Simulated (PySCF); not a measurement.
Dipole moment (D) of eight silicon and germanium compounds: PBE beside r2SCAN, computed with PySCF for isolated molecules in the bases named; differences from unrounded values. The eight are the first of their class met in an unordered collection, after screening for sound electronic states; none was chosen by its value, except that the dipole had to exceed 0.05 D. Each molecule has one DFT geometry for both levels.

```
molecule                                                              basis  r2SCAN   PBE  difference
---------------------------------------------------------------  ----------  ------  ----  ----------
C3H6O2Si, SMILES O[SiH2][C@@H]1C=CO1                              def2-TZVP    1.23  1.18       -0.05
GeH7NSi, SMILES [SiH3][NH][GeH3]                                 def2-TZVPD    0.99  0.97       -0.02
C2H3ClF2Si, SMILES F/C=C\[Si@@H](Cl)F                             def2-TZVP    2.47  2.40       -0.07
dichloro(silyloxy)silane (Cl₂H₄OSi₂), SMILES Cl[SiH](O[SiH3])Cl   def2-TZVP    1.02  0.98       -0.04
CH₉ClOSi₃, SMILES C[Si@@H](Cl)[SiH2][SiH2]O                       def2-TZVP    0.62  0.57       -0.04
Si(F)2(H)(NCO) (CHF₂NOSi), SMILES F[SiH](F)N=C=O                  def2-TZVP    1.39  1.35       -0.04
C3H6GeO, SMILES [CH3][Ge@@H]1[O]C=[CH]1                           def2-TZVP    1.97  1.92       -0.04
C₃H₉NSi₂, SMILES N#C[C@@H]([SiH3])C[SiH3]                         def2-TZVP    4.03  3.91       -0.12
```

PBE lies below r2SCAN in 8 and above it in 0 of the eight; the mean signed difference is -0.05 and the largest -0.12 D.
